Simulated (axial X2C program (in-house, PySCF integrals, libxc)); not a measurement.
Results of a calculation; reference values are marked as such.
# RgH: input and output

Program: an in-house all-electron X2C program for linear molecules (integrals from PySCF).

The run was started with this input:
```json
{"zs": [111, 1], "q": 0, "bas": ["dyall-v2z", "dyall-v2z"], "levels": ["PBE0", "HF", "PBE50", "BHandHLYP"], "cc": false, "r0": 1.53, "npts": 10, "nst": 2, "ntry": 6}
```
```bash
python so2c.py task.json out
```

Keys: zs atomic numbers; q charge; bas basis sets; levels methods; cc coupled cluster on or off; r0 starting distance in Å; npts points on the curve; nst determinants followed; ntry starts of the search. HF also brings MP2.

Output of the PBE0 step, two-component, at R = 1.539 Å for the state Ω = 0. It starts from the PBE0 orbitals of the search at 1.530 Å.

```
two-component X2C + atomic mean field  PBE0
basis functions 173  fitting functions 924  grid points 5063
iter        total energy     max residual
   1     -46102.915615925     7.85e-01
   2     -46102.929049127     8.75e-04
   3     -46102.929049908     6.55e-04
   4     -46102.929054560     1.87e-04
   5     -46102.929055108     7.10e-05
   6     -46102.929055173     6.35e-06
   7     -46102.929055175     5.64e-06
   8     -46102.929055176     9.11e-07
converged
one-electron -61981.87851312  Coulomb 16609.76133353  exact exchange -173.33196085  xc functional -535.29280935  nuclear repulsion 38.16677740  atomic mean-field constant -60.35388278
```
Energies are in hartree; totals compare only within one Hamiltonian and basis.

Time and hardware: the run behind this (2 atoms in its input) took 4.1 s on one thread of Intel Xeon at 2.3 GHz. The host was shared, so the time is rough.
